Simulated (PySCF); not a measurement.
Run record: geometry optimisation, `O=C=CCI`.

Computed with PBE0-D3(BJ)/def2-SVP geometry optimisation, gas phase, def2 core potentials past Kr (PySCF 2.14.0). Start geometry: GFN2-xTB. A driver script takes a list of jobs; this job's settings line and coordinates (Å) are shown.

Input:
```
{"job": {"xc": "PBE0", "basis": "def2-SVP", "d3": "d3bj", "grid": 1, "maxiter": 30, "shake": 0.01, "kind": "geom"}, "charge": 0, "multiplicity": 1}
O      2.621330     0.415020     0.530250
C      1.577100     0.051530     0.125550
C      0.429670    -0.428510    -0.296160
C     -0.831580    -0.019090     0.247560
I     -1.895490     1.449470    -1.032510
H      0.464040    -1.088800    -1.137590
H     -0.772410     0.454690     1.221600
H     -1.537520    -0.853460     0.288830
```

Output:
```
step   0  E = -488.66810961  max force = 0.048344
step   1  E = -488.66885318  max force = 0.015724
step   2  E = -488.67004136  max force = 0.007981
step   3  E = -488.67071863  max force = 0.006759
step   4  E = -488.67080543  max force = 0.001587
step   5  E = -488.67081114  max force = 0.000573
step   6  E = -488.67081234  max force = 0.000133
optimisation converged
```

Energies in Eh; «max force» is the largest Cartesian gradient component in Eh/bohr.

Q: How much energy does the optimisation release, in eV?

A: E(step 0) − E(last step) = 0.002703 Eh, which is 0.074 eV.

In short: final energy -488.67081 Eh after 6 steps; dipole 1.90 D.

Q: Where do the atoms end?

A: 0.037 Å rms from the input after alignment:
```
atom  x, y, z in Å
O1     2.5948    0.5152    0.5599
C2     1.5984    0.0833    0.1582
C3     0.4638   -0.4328   -0.2877
C4    -0.8596   -0.0403    0.2254
I5    -1.9232    1.4243   -1.0448
H6     0.5588   -1.1267   -1.1280
H7    -0.8221    0.4430    1.2076
H8    -1.5557   -0.8851    0.2570
```

Q: How long does this job take on Intel Xeon Platinum 8488C, one thread, no GPU, shared host? And the peak memory of the process?

A: About 33 s, with 0.41 GiB resident at the peak, the Python interpreter and its libraries included.
Labels such as C1 count atoms from 1, the log's own numbers from 0.
